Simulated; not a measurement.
The numbers below are computed, except where a source is named.
Species: Li I. Configuration: [He] 2s(up 0.75, down 0.25) (fractional occupations, a model configuration).

Code: a radial shooting solver on a logarithmic mesh with Libxc functionals. Model: non-relativistic Kohn-Sham, PBE, spin-polarised, spherical densities, point nucleus.

Energy parts (eV):
| part | energy |
|---|---|
| total | -202.831 |
| kinetic | 201.504 |
| electron-nucleus | -465.460 |
| Hartree | 109.845 |
| exchange-correlation | -48.720 |

Orbitals (lengths in bohr, moments of r in powers of bohr; r(max) is where P^2 peaks):
orbital  occ.  eigenvalue (eV)  r(max)     <r>   <r^4>   <r^2>
1s up       1         -51.8445  0.3610  0.5819  0.6024  0.4656
1s down     1         -51.7405  0.3612  0.5821  0.6043  0.4661
2s up    0.75          -3.0952   3.125   3.861   573.5   17.69
2s down  0.25          -2.5392   3.082   3.921   654.9   18.49

The highest occupied level is 2s down at -2.539 eV. Summed over all electrons, <r^2> = 18.83 bohr^2, which gives a Langevin (diamagnetic) susceptibility term of -14.9 x 10^-6 cm^3/mol. Spin moment in Bohr magnetons: 0.5. The density falls to 0.001 e/bohr^3 at r = 4.16 bohr. The spin density at the nucleus is 0.1078 e/bohr^3 (1s 0.0046, 2s 0.1033), a Fermi contact field of 5.65 T.

Run time: the run behind this took 0.09 s (wall time) on one thread (processor not recorded).
